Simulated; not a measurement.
Ideal-gas functions of `[NH2][Nb]([OH])(=[S])[Cl]` at 400 K and 1 bar, from a frequency run at PBE0-D4/def2-TZVP.

Molar mass 193.46 g/mol, point group C1 (symmetry number 1), electronic degeneracy 1, moments of inertia 221.768, 316.931, 365.968 u Å². Harmonic wavenumbers (cm⁻¹, unscaled): 131, 144, 177, 180, 199, 335, 355, 415, 491, 515, 555, 621, 713, 740, 1533, 3559, 3669, 3912.

Use S(trans) = R[1.5 ln M + 2.5 ln T − 1.1517]; rotational temperatures θ = 24.2544 K / I; S(rot) = R[ln(√π/σ · √(T³/θAθBθC)) + 1.5]; for each mode x = 1.438777 ν̃/T, S = R[x/(eˣ − 1) − ln(1 − e⁻ˣ)] and H = RT x/(eˣ − 1); 1 cm⁻¹ = 0.0119627 kJ/mol; R = 8.31446 J/(mol·K).

Task: By hand: the entropy, in J/(mol·K).

Result: Translation 180.6. Rotation: θ = 0.1094, 0.0765, 0.0663 K, giving 123.1. Vibration, mode by mode: 14.65, 13.88, 12.21, 12.07, 11.27, 7.25, 6.82, 5.71, 4.59, 4.28, 3.82, 3.17, 2.44, 2.26, 0.22, 0.00, 0.00, 0.00, in all 104.7. Electronic 0.0. Sum 408.4 J/(mol·K).

Task: By hand: H − E and G − E in kJ/mol, counted from the electronic energy.

Result: Zero-point energy ½ × 18244 × 0.0119627 = 109.1; thermal vibration 22.7; translation, rotation and pV give 4 RT = 13.3. H − E = 145.1 kJ/mol, and G − E = 145.1 − 400 × 408.4/1000 = -18.3 kJ/mol.

Vibration gives 26 % of the entropy, 28.5 J/(mol·K) of it from the modes under 150 cm⁻¹: soft modes count most, and the harmonic formula is weakest for them. The sum counts one conformer and one mirror image; others add a mixing term.

Wall-clock times of runs on this molecule (8 atoms): PBE0-D4/def2-TZVP relaxation, 41 s; PBE0-D4/def2-TZVP vibrational analysis, 2.4 min. They ran on 4 threads of Arm Neoverse V1. The hosts were shared with other jobs. The program was a development build.
